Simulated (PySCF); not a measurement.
imidazole (C3H4N2), singlet, geometry from GFN2-xTB, with bond 9-4 at 1.3 times its length. Base run: TPSS/STO-3G (PySCF).

PySCF was given this input:
```python
from pyscf import gto, scf, dft

mol = gto.Mole()
mol.atom = '''
    C    -0.87926852   -0.76339748    0.04858548
    C    -0.96202246    0.56432664   -0.25421761
    N     0.31805837    1.03809943   -0.18491635
    C     1.10334047   -0.01349464    0.15238088
    N     0.41157672   -1.10582153    0.29859860
    H    -1.66205207   -1.49245763    0.10269600
    H    -1.79241603    1.19152933   -0.50441862
    H     0.61008633    1.98662468   -0.35368542
    H     2.48302885    0.08692498    0.31716751
'''
mol.basis = 'sto-3g'
mol.verbose = 4
mol.build()

mf = dft.RKS(mol)
mf.xc = 'tpss'
mf.kernel()
```

Each row names what was changed in the base input (with any setting that the change needs).

```
change                                                                            ΔE vs base (mEh)  SCF cycles        outcome
--------------------------------------------------------------------------------  ----------------  ----------  -------------
base                                                                                         0.000          10      converged
diis = off (with mf.max_cycle = 100)                                                             -         100  not converged
init_guess = sap                                                                             0.000          12      converged
conv_tol = 1e-4                                                                              0.024           6      converged
level_shift = 0.5 (with mf.max_cycle = 100)                                                  0.000          19      converged
damp = 0.5; diis_start_cycle = 5                                                             0.000          13      converged
level_shift = 0.3 (with mf.max_cycle = 100)                                                  0.000          14      converged
diis_space = 2                                                                                   -          50  not converged
conv_tol = 1e-11                                                                             0.000          11      converged
diis_space = 4                                                                               0.000          15      converged
diis = off; damp = 0.3 (with mf.diis_start_cycle = 200; with mf.max_cycle = 150)                 -         150  not converged
DIIS = ADIIS                                                                                 0.000          21      converged
init_guess = 1e                                                                              0.000          15      converged
```
